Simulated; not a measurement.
The structure below was handed to an optimiser as a first guess. [C(O)H]+, start shape: linear.

```xyz
3

C      0.0000     0.0000    -0.0699
O      0.0000     0.0000     1.2187
H      0.0000     0.0000    -1.1488
```
Charge +1, spin multiplicity 1.

**Question.** What does the optimisation end at, by frozen-core CCSD(T)/def2-TZVP, restricted as run?

**Answer.** After 5 energy evaluations the energy has fallen by 138.2 kJ/mol and the intended bonds are there, in a shape that is linear. The end point (C∞v): minimum.

Final geometry:
```xyz
3

C      0.0000     0.0000    -0.0048
O      0.0000     0.0000     1.1067
H      0.0000     0.0000    -1.1019
```

Bonds are judged by distance (1.2 times the sum of covalent radii, 1.32 for bridging hydrogen, 1.5 where pieces are held stiffly; atoms across a flat four-ring of two O, N, S or halogen bridges, and doubly bridged s-block atoms, are not joined).
